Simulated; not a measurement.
Geometry (Å), basis def2-TZVPD:
```xyz
3

O     -1.41871     0.58902     0.00233
Se     0.01180    -0.30243     0.00973
O      1.36854     0.69632    -0.04367
```

Output of a run of the program:

```
Functional definition: wB97X
integrals: 0.07 GiB planned
805 factors; their error is unknown
integrals: 0.11 GiB planned
184 factors; integrals over basis functions are off by at most 2.7e-5 eV
mean field: 0.89 GiB planned
mean field evaluation 1: about -69442.0748 eV, gradient 2.9e1 eV
mean field evaluation 2: about -69440.9667 eV, gradient 3.7e1 eV
mean field evaluation 4: about -69445.1102 eV, gradient 1.0e0 eV
mean field evaluation 8: about -69445.3001 eV, gradient 2.7e-2 eV
mean field evaluation 16: about -69445.3001 eV, gradient 1.1e-4 eV
mean field -69445.30014767 eV, -2552.0677087117 hartree, gradient 5.4e-5 eV, S^2 0.757909; 0 other end points of the search recorded, 0 dependent functions left out
reference -69445.30012134 eV, -2552.0677077441 hartree; 26, 25 occupied and 111, 112 virtual orbitals, 805 factors
Total energy: -69445.30012134 eV, -2552.0677077441 hartree
```

**Question.** Write an input that produces this run.

**Answer.** One answer among several that fit: 
Input:
```yaml
crystal:
  periodic: [false, false, false]
  atoms:
    - {symbol: O, position_ang: [-1.41870754, 0.58902210, 0.00232765]}
    - {symbol: Se, position_ang: [0.01180350, -0.30243437, 0.00972876]}
    - {symbol: O, position_ang: [1.36854264, 0.69632397, -0.04367488]}
basis:
  gaussian:
    orbitals: def2-TZVPD
hamiltonian:
  xc: {name: wB97X}
total_charge: -1
magnetization: {spin_polarized: true, initial_magnetization: 1}
```
